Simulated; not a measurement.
Geometry optimisation of BCl2Et (C₂H₅BCl₂).

```yaml
crystal:
  periodic: [false, false, false]
  atoms:
    - {symbol: B, position_ang: [0.600290, 1.135030, 0.574980]}
    - {symbol: Cl, position_ang: [2.318110, 1.154080, 0.563010]}
    - {symbol: Cl, position_ang: [-0.229420, 2.636000, 0.502200]}
    - {symbol: C, position_ang: [-0.197510, -0.241830, 0.586390]}
    - {symbol: C, position_ang: [-0.375140, -0.788910, -0.843530]}
    - {symbol: H, position_ang: [-1.188700, -0.123870, 1.027610]}
    - {symbol: H, position_ang: [0.331480, -0.998050, 1.169490]}
    - {symbol: H, position_ang: [-0.918050, -1.729740, -0.816770]}
    - {symbol: H, position_ang: [-0.933210, -0.083870, -1.454300]}
    - {symbol: H, position_ang: [0.592150, -0.958850, -1.309080]}
basis:
  gaussian: {orbitals: def2-SVP}
hamiltonian: {xc: r2scan, dispersion: d4}
scf: {omitted_lower_state_checks: [starts]}
output: {orbitals: {seedname: orbitals}}
relax: {f_tol: 0.02, max_steps: 100}
```

```sh
$ dft run in.yaml --threads 4 --pin off --events-out ev --progress --plain --max-ram 3916MiB
```

Output, abridged:

```
Functional definition: r2SCAN
mean field -27866.51392511 eV, -1024.0754981461 hartree, gradient 1.4e-5 eV, S^2 0.000000; 0 other end points of the search recorded, 0 dependent functions left out
relax step   1: F+E_penalty+E_count = -27866.57264813 eV  Δ(F+E_penalty+E_count) = +0.000e0 eV  max|allowed force component| = 1.502e0 eV/Å  Δτ_max = 0.0000 Å  (27 SCF iters, accepted)
mean field -27866.57633969 eV, -1024.0777918398 hartree, gradient 1.2e-5 eV, S^2 0.000000; 0 other end points of the search recorded, 0 dependent functions left out
relax step   2: F+E_penalty+E_count = -27866.63517174 eV  Δ(F+E_penalty+E_count) = -6.252e-2 eV  max|allowed force component| = 7.760e-1 eV/Å  Δτ_max = 0.0501 Å  (29 SCF iters, accepted)
mean field -27866.56761173 eV, -1024.0774710931 hartree, gradient 2.3e-5 eV, S^2 0.000000; 0 other end points of the search recorded, 0 dependent functions left out
relax step   3: F+E_penalty+E_count = -27866.62605332 eV  Δ(F+E_penalty+E_count) = +9.118e-3 eV  max|allowed force component| = 7.136e-1 eV/Å  Δτ_max = 0.0795 Å  (29 SCF iters, rejected (line search))
mean field -27866.59582817 eV, -1024.0785080281 hartree, gradient 1.1e-5 eV, S^2 0.000000; 0 other end points of the search recorded, 0 dependent functions left out
relax step   4: F+E_penalty+E_count = -27866.65466076 eV  Δ(F+E_penalty+E_count) = -1.949e-2 eV  max|allowed force component| = 1.987e-1 eV/Å  Δτ_max = 0.0397 Å  (31 SCF iters, accepted)
mean field -27866.59820447 eV, -1024.0785953557 hartree, gradient 1.2e-5 eV, S^2 0.000000; 0 other end points of the search recorded, 0 dependent functions left out
relax step   5: F+E_penalty+E_count = -27866.65681920 eV  Δ(F+E_penalty+E_count) = -2.158e-3 eV  max|allowed force component| = 7.901e-2 eV/Å  Δτ_max = 0.0320 Å  (30 SCF iters, accepted)
mean field -27866.59825064 eV, -1024.0785970522 hartree, gradient 1.2e-5 eV, S^2 0.000000; 0 other end points of the search recorded, 0 dependent functions left out
relax step   6: F+E_penalty+E_count = -27866.65690806 eV  Δ(F+E_penalty+E_count) = -8.886e-5 eV  max|allowed force component| = 7.743e-2 eV/Å  Δτ_max = 0.0114 Å  (30 SCF iters, accepted)
mean field -27866.59860809 eV, -1024.0786101883 hartree, gradient 1.2e-5 eV, S^2 0.000000; 0 other end points of the search recorded, 0 dependent functions left out
relax step   7: F+E_penalty+E_count = -27866.65727523 eV  Δ(F+E_penalty+E_count) = -3.672e-4 eV  max|allowed force component| = 2.503e-3 eV/Å  Δτ_max = 0.0061 Å  (31 SCF iters, accepted)
mean field -27866.59860809 eV, -1024.0786101883 hartree, gradient 1.6e-5 eV, S^2 0.000000; 0 other end points of the search recorded, 0 dependent functions left out
Total energy: -27866.65728370 eV, -1024.0807664774 hartree
Atom 0 at     0.580442     1.101343     0.578905 Å, force     0.000679     0.000660    -0.000322 eV/Å
Atom 1 at     2.342646     1.124543     0.546425 Å, force    -0.000235     0.000810     0.000043 eV/Å
Atom 2 at    -0.262968     2.644671     0.472528 Å, force     0.000680     0.000628    -0.000650 eV/Å
Atom 3 at    -0.202162    -0.249294     0.602360 Å, force     0.001277     0.000687     0.002503 eV/Å
Atom 4 at    -0.369521    -0.776250    -0.837824 Å, force    -0.000394    -0.000669    -0.001459 eV/Å
Atom 5 at    -1.194673    -0.110641     1.062037 Å, force    -0.001683    -0.000485     0.000362 eV/Å
Atom 6 at     0.346714    -0.994844     1.202159 Å, force     0.000131    -0.001649     0.000432 eV/Å
Atom 7 at    -0.916862    -1.731556    -0.847079 Å, force     0.000083    -0.000295    -0.000823 eV/Å
Atom 8 at    -0.931273    -0.063211    -1.462053 Å, force    -0.000817     0.000470    -0.000176 eV/Å
Atom 9 at     0.607658    -0.944772    -1.317457 Å, force     0.000280    -0.000156     0.000090 eV/Å
Dipole moment:    -0.153468    -0.267648    -0.018859 e Å
Checks for a lower state left out: starts
```

Hardware: 4 threads of Intel Xeon on a shared host. Wall time 37 s.
